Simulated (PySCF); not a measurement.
In(SeMe2)Me3, C5H15InSe.
SMILES: `C[Se](C)->[In]([CH3])([CH3])[CH3]`

The calculation used PySCF, TDDFT PBE0/def2-SVPD, vertical, gas phase, core orbitals frozen in the response, def2 core potentials past Kr. Geometry: PBE0-D3(BJ)/def2-SVP; no solvent, vibrations or thermal averaging. Spin–orbit coupling is left out.

Computed singlets:

```
state  E (eV)       f
   S1    5.24  0.0008
   S2    5.36   0.014
   S3    5.37  0.0066
   S4    5.67   0.069
   S5    5.69   0.061
   S6    5.77   0.019
   S7    5.82  0.0049
   S8    6.01   0.052
   S9    6.02   0.018
  S10    6.07  0.0001
```

Build the mean polarisability up from these states and compare it with the full response value.

Each state adds f / ΔE² (ΔE in hartree, 27.2114 eV).

```json
{"state": "S1", "f/ΔE² (au)": "0.02", "running sum (au)": "0.02", "running share of α (%)": "0.0"}
{"state": "S2", "f/ΔE² (au)": "0.35", "running sum (au)": "0.37", "running share of α (%)": "0.3"}
{"state": "S3", "f/ΔE² (au)": "0.17", "running sum (au)": "0.54", "running share of α (%)": "0.4"}
{"state": "S4", "f/ΔE² (au)": "1.58", "running sum (au)": "2.12", "running share of α (%)": "1.6"}
{"state": "S5", "f/ΔE² (au)": "1.40", "running sum (au)": "3.53", "running share of α (%)": "2.7"}
{"state": "S6", "f/ΔE² (au)": "0.43", "running sum (au)": "3.96", "running share of α (%)": "3.0"}
{"state": "S7", "f/ΔE² (au)": "0.11", "running sum (au)": "4.06", "running share of α (%)": "3.1"}
{"state": "S8", "f/ΔE² (au)": "1.06", "running sum (au)": "5.12", "running share of α (%)": "3.9"}
{"state": "S9", "f/ΔE² (au)": "0.36", "running sum (au)": "5.48", "running share of α (%)": "4.1"}
{"state": "S10", "f/ΔE² (au)": "0.00", "running sum (au)": "5.49", "running share of α (%)": "4.1"}
```

The full response gives 132.72 au (19.67 Å³), so 127.2 au comes from the higher roots of the same equations.

By how much does the contribution of these states grow at 532 nm?

With ω = 0.0856 hartree each state's term in the mean polarisability goes from f / ΔE² to f / (ΔE² − ω²); the sum over all 10 states goes from 5.49 to 6.57 au, a rise of 1.09 au.

The largest single term belongs to S4, which also has the largest f.

Cost: the TDDFT PBE0/def2-SVPD run behind this (22 atoms in its input) took 92 s of wall time on one thread of Intel Xeon 6975P-C, with a peak memory of 1.5 GiB. The host was shared with other jobs.
